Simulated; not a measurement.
Reactions of `C=CN(C)[SiH2]Cl`.

Program: an electronic-structure code. Geometries: PBE0-D4/def2-TZVP. ΔE: electronic, gas phase. CCSD(T)/CBS adds triple-zeta CCSD(T) − MP2 to the extrapolated MP2 energy (def2 sets, frozen cores). This one scheme is used for every species. Double bonds are as drawn, so ΔE can hold a change between cis and trans. DFT in def2-TZVPP. B3LYP here is the variant with VWN-RPA as its local correlation; programs differ in this. For Ge, Se outer-core shells are correlated without core-valence functions, which leaves a few kJ/mol of doubt a bond. Scalar relativity is left out up to krypton. Each species was taken in one conformer, which may not be the lowest.

```csv
reaction,CCSD(T)/CBS(def2) (eV)
`C=CN(C)[SiH2]Cl` + `COCOC` → `COC(C)OC` + `C=CN[SiH2]Cl`,?
`C=CN(C)[SiH2]Cl` + `F[Si](F)(S)Cl` → `F[Si](F)(Cl)S[SiH2]Cl` + `C=CNC`,0.12
`C=CN(C)[SiH2]Cl` + `F[Si](F)(F)[SeH]` → `C=C[Se][Si](F)(F)F` + `CN[SiH2]Cl`,0.15
`C=CN(C)[SiH2]Cl` + `CCCCO` → `CCCCOC` + `C=CN[SiH2]Cl`,0.19
`C=CN(C)[SiH2]Cl` + `BN` → `BN[SiH2]Cl` + `C=CNC`,0.25
`C=CN(C)[SiH2]Cl` + `C[S][GeH2][Cl]` → `Cl[SiH2][S][GeH2][Cl]` + `C=CN(C)C`,0.13
`C=CN(C)[SiH2]Cl` + `C[SiH2]O` → `C=CO[SiH2]C` + `CN[SiH2]Cl`,?
`C=CN(C)[SiH2]Cl` + `CN[SiH3]` → `CN([SiH3])[SiH2]Cl` + `C=CNC`,0.00
`C=CN(C)[SiH2]Cl` + `C=N` → `C=N[SiH2]Cl` + `C=CNC`,?
`C=CN(C)[SiH2]Cl` + `C/C=N/C` → `C/C=N\[SiH2]Cl` + `C=CN(C)C`,0.29
```

(1) Fill in the missing values. (Best estimate.)

Largest T1 diagnostic: 0.012, for `BN`.

Results:

(1) The program gave: `C=CN(C)[SiH2]Cl` + `COCOC` → `COC(C)OC` + `C=CN[SiH2]Cl`: -0.33 eV; `C=CN(C)[SiH2]Cl` + `C[SiH2]O` → `C=CO[SiH2]C` + `CN[SiH2]Cl`: +0.38 eV; `C=CN(C)[SiH2]Cl` + `C=N` → `C=N[SiH2]Cl` + `C=CNC`: +0.26 eV.

Wall times of runs on species here (5 to 18 atoms): PBE0-D4/def2-TZVPP single point (25 runs), 0.65 to 23 s each on 2 to 4 threads, plus one NVIDIA H100 GPU for 6 of the runs; PBE0-D4/def2-TZVP vibrational analysis (19 runs), 9 s to 5.2 min each on 2 to 4 threads, plus one NVIDIA H100 GPU for 2 of the runs. They ran on various AMD EPYC and Arm Neoverse processors (where recorded). Some hosts and some GPUs were shared with other jobs. The program was a development build.
